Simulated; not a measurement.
Computed with an electronic-structure code on PBE0-D4/def2-TZVP structures; ΔE is electronic, products minus reactants. CCSD(T)/CBS adds triple-zeta CCSD(T) − MP2 to the extrapolated MP2 energy (def2 sets, frozen cores). This one scheme is used for every species. Functionals use def2-TZVPP. def2 core potentials past Kr. For In outer-core shells are correlated without core-valence functions, which leaves a few kJ/mol of doubt a bond. Each species was taken in one conformer, which may not be the lowest.

Reaction (ligand exchange at the In–Cl bond): `[CH3][In]([SH])[Cl]` + H₂S → `[CH3][In]([SH])[SH]` + HCl

`[CH3][In]([SH])[Cl]`:

Cartesian coordinates in Å:
```
C 1.117 -0.281 -1.097
In -0.293 0.068 0.460
S -2.569 0.730 0.347
Cl 0.375 -0.210 2.691
H 2.082 -0.523 -0.655
H 0.775 -1.110 -1.716
H 1.205 0.612 -1.716
H -2.693 0.715 1.685
```

H₂S:

```xyz
3

S    -0.052    0.271    0.555
H    -0.529   -0.866    0.027
H     0.581    0.596   -0.582
```

`[CH3][In]([SH])[SH]`:

```xyz
9

C    -1.146   -0.693    1.006
In    0.337    0.006   -0.365
S     1.376   -1.403   -1.987
S     1.139    2.257   -0.453
H    -1.348   -1.749    0.833
H    -2.064   -0.120    0.871
H    -0.791   -0.553    2.027
H     2.146   -0.420   -2.482
H     0.350    2.675    0.551
```

HCl:

Cartesian coordinates in Å:
```
Cl 0.307 0.475 -0.299
H -0.307 -0.475 0.299
```

| level | ΔE (eV) |
| --- | --- |
| B97M-V | 0.39 |
| PBE0-D4 | 0.33 |
| r2SCANh-D4 | 0.35 |
| PBE0 | 0.34 |
| CAM-B3LYP | 0.40 |
| RPA@PBE/def2-TZVPP | 0.32 |
| MP2/def2-TZVPP | 0.30 |
| HF/def2-QZVPP | 0.49 |

**Question.** What does CCSD(T)/CBS give? (An estimate is asked.)

**Answer.** Computed: +0.33 eV. The listed levels differ from it by 0.06, 0.00, 0.02, 0.01, 0.07, -0.01, -0.03, 0.16 eV.

Largest T1 diagnostic among the species: 0.013.

Leaving LDA and LC-ωPBE aside and taking each functional with its dispersion term where it has one, the values, not all of them listed here, spread over 0.09 eV, from PBE-D4 to BHLYP-D4. LDA lies −0.04 eV from PBE without D4. From BLYP to BHLYP (50 % exact exchange), in def2-TZVPP and without D4, ΔE moves by +0.04 eV.

CCSD(T)/CBS has its own doubt, a few kJ/mol and more with outer-core shells, so smaller differences from it don't rank the levels.

Wall-clock times of runs on species here (2 to 9 atoms): PBE-D4/def2-TZVPP single point (4 runs), 0.2 to 2.7 s each on 2 to 4 threads; r2SCANh-D4/def2-TZVPP single point (4 runs), 0.4 to 5 s each on 2 to 4 threads; BHLYP-D4/def2-TZVPP single point (4 runs), 0.25 to 75 s each on 2 to 4 threads; B97M-V/def2-TZVPP single point (4 runs), 0.55 to 10 s each on 2 to 4 threads; MP2/def2-QZVPP single point (2 runs), 14 to 20 s each on 4 threads; PBE0-D4/def2-TZVP vibrational analysis (4 runs), 1.5 s to 2.8 min each on 2 to 4 threads. They ran on Arm Neoverse V1 or Intel Xeon Platinum 8375C (where recorded). Some hosts were shared, so the times are rough. The program was a development build.
